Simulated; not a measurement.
All-electron atom: the seaborgium ion Sg4+ in [Hg] 5f14 6p4 6d2 7p2 (not the ground configuration). Calculated with a radial shooting solver on a logarithmic mesh with Libxc functionals: Dirac Kohn-Sham, BLYP, spin-unpolarised, spherical densities, point nucleus; open shells are shared between the two j in proportion to 2j + 1.

Normalised radial functions P(r) = r R(r) (large component), r in bohr:

```
   r/bohr * 5f5/2, o 6d3/2 (the largest magnitude, 1.08, reaches the edge; | marks zero, & curves that meet)
 0.001934                             &
   0.0031                             &
  0.00497                             &
 0.007968                             &
  0.01277                             &
  0.02032                             *o
  0.03257                             |* o
  0.05222                             | *  o
  0.08372                             |    o *
   0.1342                            o|             *
   0.2152                      o      |              *
   0.3422                           * | o
   0.5486   *                         |          o
   0.8796  *                    o     |
     1.41       o         *           |
    2.261              o            * |
    3.595                          o  *
    5.764                             &
    9.241                             &
```

5f5/2: eigenvalue -85.466 eV, 1 radial node at r = 0.329 bohr, <r> = 0.837 bohr, 90 % of the charge inside 1.28 bohr. 6d3/2: eigenvalue -49.800 eV, 3 radial nodes at r = 0.124, 0.322, 0.776 bohr, <r> = 1.72 bohr, 90 % of the charge inside 2.50 bohr.

The calculation behind this took 0.27 s of wall time on one thread (processor not recorded).
